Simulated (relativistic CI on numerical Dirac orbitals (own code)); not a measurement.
Line list: Electric-dipole lines, Lv XCIV

Computed by Dirac-Coulomb-Breit CI, separate exchange-only KLI orbitals for each configuration, QED by a radiative potential, unscaled Slater integrals (own radial code, finite nucleus).

CI space (outside the closed core [Ne]): 3s2.3p6.3d5, 3s2.3p5.3d6, 3s2.3p4.3d7, 3s.3p6.3d6, 3p6.3d7, 3s2.3p6.3d4.4s, 3s.3p5.3d7, 3s2.3p6.3d4.4p, 3s2.3p6.3d4.4d, 3s2.3p4.3d6.4s, 3s2.3p5.3d5.4s, 3s2.3p6.3d4.4f, 3s2.3p6.3d3.4s2, 3s2.3p4.3d6.4p, 3s2.3p6.3d3.4s.4p, 3s2.3p5.3d5.4p, 3s2.3p6.3d3.4s.4d, 3s2.3p5.3d4.4s2, 3s2.3p6.3d4.5s, 3s2.3p6.3d3.4p2, 3s.3p5.3d6.4s, 3s.3p6.3d5.4s, 3s2.3p6.3d4.5d, 3s2.3p6.3d4.5g, 3s2.3p6.3d3.4d2, 3p6.3d5.4s2. Levels of other configurations are missing.

```
λ vac (nm)                      Lower                         Upper   A (s⁻¹)        gf  Branching (%)
   0.21480     3s2.3p6.3d5 2D_5/2 [1]  3s2.3p5.3d5.4s 2P°_3/2 [358]  2.20e+14  6.08e-01           95.4
   0.21649     3s2.3p6.3d5 2D_5/2 [1]  3s2.3p5.3d5.4s 2D°_5/2 [336]  2.46e+14  1.04e+00           99.7
   0.21756     3s2.3p6.3d5 2D_5/2 [1]  3s2.3p5.3d5.4s 2F°_7/2 [314]  2.43e+14  1.38e+00           99.7
   0.23194     3s2.3p6.3d5 2D_5/2 [1]  3s2.3p6.3d4.4p 2D°_5/2 [305]  1.17e+14  5.66e-01           83.5
   0.23274     3s2.3p6.3d5 2D_5/2 [1]  3s2.3p6.3d4.4p 2F°_7/2 [299]  7.75e+13  5.04e-01           96.8
   0.29812   3s2.3p6.3d5 4G_11/2 [13]     3s2.3p5.3d6 4F°_9/2 [295]  1.49e+14  1.99e+00           36.8
   0.29901   3s2.3p6.3d5 2I_13/2 [15]    3s2.3p5.3d6 2H°_11/2 [292]  2.73e+14  4.39e+00           60.6
   0.29997  3s2.3p5.3d6 2I°_13/2 [47]     3s2.3p4.3d7 4G_11/2 [387]  3.04e+14  4.93e+00           60.1
   0.30000  3s2.3p5.3d6 4I°_15/2 [40]     3s2.3p4.3d7 4H_13/2 [380]  3.56e+14  6.72e+00           69.3
   0.30036   3s2.3p6.3d5 2H_11/2 [49]    3s2.3p5.3d6 2H°_11/2 [388]  2.70e+14  4.38e+00           74.7
   0.30037     3s2.3p6.3d5 4P_5/2 [2]     3s2.3p5.3d6 4D°_7/2 [259]  1.02e+14  1.10e+00           27.2
   0.30038    3s2.3p6.3d5 2H_11/2 [3]     3s2.3p5.3d6 2G°_9/2 [260]  2.48e+14  3.35e+00           62.4
   0.30041   3s2.3p6.3d5 2H_11/2 [49]     3s2.3p5.3d6 2G°_9/2 [386]  2.48e+14  3.35e+00           75.0
   0.30056     3s2.3p6.3d5 4D_3/2 [5]     3s2.3p5.3d6 4P°_3/2 [261]  1.30e+14  7.06e-01           34.3
   0.30142     3s2.3p6.3d5 2G_9/2 [6]     3s2.3p5.3d6 2G°_9/2 [260]  1.13e+14  1.53e+00           28.3
   0.30155     3s2.3p6.3d5 2G_7/2 [8]     3s2.3p5.3d6 2D°_5/2 [262]  2.18e+14  1.79e+00           55.7
   0.30157     3s2.3p6.3d5 4G_7/2 [4]     3s2.3p5.3d6 4D°_7/2 [259]  1.13e+14  1.24e+00           30.2
   0.30244     3s2.3p6.3d5 2G_9/2 [6]     3s2.3p5.3d6 4D°_7/2 [259]  1.03e+14  1.13e+00           27.4
   0.30340   3s2.3p6.3d5 4G_11/2 [13]    3s2.3p5.3d6 2H°_11/2 [281]  8.07e+13  1.34e+00           43.5
   0.30351   3s2.3p6.3d5 2I_13/2 [15]    3s2.3p5.3d6 2I°_13/2 [282]  1.43e+14  2.76e+00           78.5
   0.30402   3s2.3p6.3d5 4G_11/2 [13]     3s2.3p5.3d6 4F°_9/2 [280]  8.34e+13  1.16e+00           44.7
   0.31262  3s2.3p5.3d6 4H°_13/2 [38]      3s.3p6.3d6 4G_11/2 [312]  1.99e+14  3.50e+00           51.4
   0.31275  3s2.3p5.3d6 4G°_11/2 [12]       3s.3p6.3d6 4F_9/2 [265]  2.73e+14  4.00e+00           61.5
   0.31280   3s2.3p5.3d6 4D°_7/2 [19]       3s.3p6.3d6 4P_5/2 [269]  2.63e+14  2.31e+00           59.4
   0.31309  3s2.3p5.3d6 6F°_11/2 [37]       3s.3p6.3d6 6D_9/2 [309]  2.51e+14  3.69e+00           61.2
   0.31348   3s2.3p5.3d6 6F°_9/2 [39]       3s.3p6.3d6 6D_7/2 [310]  2.45e+14  2.89e+00           57.2
   0.31356  3s2.3p5.3d6 4I°_15/2 [40]      3s.3p6.3d6 4H_13/2 [311]  1.55e+14  3.19e+00           44.2
   0.31426   3s2.3p5.3d6 4F°_9/2 [18]       3s.3p6.3d6 4F_9/2 [265]  1.27e+14  1.88e+00           28.7
   0.98678     3s2.3p6.3d5 4P_5/2 [2]      3s2.3p5.3d6 4D°_3/2 [75]  1.03e+13  5.99e-01           69.3
   0.98731    3s2.3p6.3d5 2H_11/2 [3]      3s2.3p5.3d6 2G°_9/2 [81]  1.09e+13  1.59e+00           64.5
   0.98890     3s2.3p6.3d5 4G_7/2 [4]      3s2.3p5.3d6 2D°_5/2 [82]  1.28e+13  1.13e+00           78.2
   0.98999     3s2.3p6.3d5 2G_9/2 [6]      3s2.3p5.3d6 2F°_7/2 [83]  1.50e+13  1.76e+00           90.9
   0.99026   3s2.3p6.3d5 4G_11/2 [13]     3s2.3p5.3d6 2H°_9/2 [127]  1.12e+13  1.65e+00           70.1
   0.99297   3s2.3p6.3d5 2I_13/2 [15]    3s2.3p5.3d6 2H°_11/2 [129]  1.51e+13  2.67e+00           87.0
   0.99397     3s2.3p6.3d5 2D_5/2 [1]      3s2.3p5.3d6 2P°_3/2 [34]  1.39e+13  8.24e-01           99.2
   0.99562     3s2.3p6.3d5 2D_5/2 [1]      3s2.3p5.3d6 2D°_5/2 [33]  1.67e+13  1.49e+00           99.3
    1.0052    3s2.3p6.3d5 2H_11/2 [3]      3s2.3p5.3d6 2G°_9/2 [72]  4.19e+12  6.35e-01           33.3
    1.0063   3s2.3p5.3d6 2D°_5/2 [33]      3s2.3p4.3d7 2D_5/2 [153]  2.55e+13  2.32e+00           79.9
    1.0079    3s2.3p6.3d5 2H_11/2 [3]     3s2.3p5.3d6 2H°_11/2 [71]  1.26e+13  2.31e+00           95.3
    1.0085  3s2.3p5.3d6 4G°_11/2 [12]     3s2.3p4.3d7 4G_11/2 [115]  9.94e+12  1.82e+00           84.1
    1.0169     3s2.3p6.3d5 2G_9/2 [6]      3s2.3p5.3d6 2G°_9/2 [72]  7.24e+12  1.12e+00           57.5
    1.0222     3s2.3p6.3d5 2G_7/2 [8]      3s2.3p5.3d6 2G°_7/2 [76]  7.23e+12  9.06e-01           76.7
    1.0260     3s2.3p6.3d5 2D_5/2 [1]      3s2.3p5.3d6 2F°_7/2 [30]  4.78e+12  6.03e-01           97.9
    1.0327   3s2.3p6.3d5 4G_11/2 [13]    3s2.3p5.3d6 4G°_11/2 [107]  6.78e+12  1.30e+00           89.3
    1.0335   3s2.3p6.3d5 2I_13/2 [15]    3s2.3p5.3d6 2I°_13/2 [110]  7.40e+12  1.66e+00           93.4
```

Terms are leading LS components. Brackets give the number of a level in order of energy, since labels repeat. The list gives strong lines, with weight on those to low levels, without lines whose two gauges differ by over a factor of 2.5, among the lowest 400 of 9887 levels, so that lines to higher ones, which can be the strongest, are missing. Levels whose partners in the same complex of configurations lie outside the list can be far off, and so can their lines. Rates are taken at the computed energies, electric ones in the length gauge.

At this charge energies of transitions that change n are usually good to better than 1 %, and those within a shell (Δn = 0) to a few per cent.

LS names give the leading component of a level, which can be under half, so a name can repeat, a term be missing and a line seem to break the LS rules.

Run time: the run behind this took 18 s of wall time on one thread (processor not recorded).
